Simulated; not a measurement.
Values are calculated unless marked as measured or tabulated.
Zr, 40 electrons, occupied as [Kr] 4d2 5s2 (the NIST ground configuration). Code: a radial shooting solver on a logarithmic mesh with Libxc functionals. Model: Dirac Kohn-Sham, BLYP, spin-unpolarised, spherical densities, point nucleus; open shells fill j = l - 1/2 first.

Unscreened Slater integrals over Kohn-Sham orbitals (eV). Large and small components are both included. Empty in this configuration: 4d5/2.

| integral | value |
|---|---|
| F0(4d3/2,4d3/2) | 10.931 |
| F2(4d3/2,4d3/2) | 5.2215 |
| F0(4d3/2,5s1/2) | 7.7416 |
| G2(4d3/2,5s1/2) | 2.0811 |
| F0(4d3/2,4p3/2) | 13.295 |
| F2(4d3/2,4p3/2) | 5.9839 |
| G1(4d3/2,4p3/2) | 7.1717 |
| G3(4d3/2,4p3/2) | 4.3089 |
| F0(4d3/2,4p1/2) | 13.381 |
| G1(4d3/2,4p1/2) | 7.0488 |
| F0(4d3/2,4d5/2) | 10.863 |
| F2(4d3/2,4d5/2) | 5.1851 |
| G2(4d3/2,4d5/2) | 5.1840 |
| G4(4d3/2,4d5/2) | 3.3004 |
| F0(5s1/2,5s1/2) | 6.5828 |
| F0(5s1/2,4p3/2) | 8.3676 |
| G1(5s1/2,4p3/2) | 0.55536 |
| F0(5s1/2,4p1/2) | 8.3861 |
| G1(5s1/2,4p1/2) | 0.52701 |
| F0(5s1/2,4d5/2) | 7.7189 |
| G2(5s1/2,4d5/2) | 2.1173 |
| F0(4p3/2,4p3/2) | 17.776 |
| F2(4p3/2,4p3/2) | 9.3148 |
| F0(4p3/2,4p1/2) | 17.980 |
| G2(4p3/2,4p1/2) | 9.4083 |
| F0(4p3/2,4d5/2) | 13.180 |
| F2(4p3/2,4d5/2) | 5.8953 |
| G1(4p3/2,4d5/2) | 7.0339 |
| G3(4p3/2,4d5/2) | 4.2252 |
| F0(4p1/2,4p1/2) | 18.193 |
| F0(4p1/2,4d5/2) | 13.264 |
| G3(4p1/2,4d5/2) | 4.1496 |
| F0(4d5/2,4d5/2) | 10.795 |
| F2(4d5/2,4d5/2) | 5.1499 |
| F4(4d5/2,4d5/2) | 3.2777 |

Timing: the calculation behind this took 0.14 s on one thread (processor not recorded).
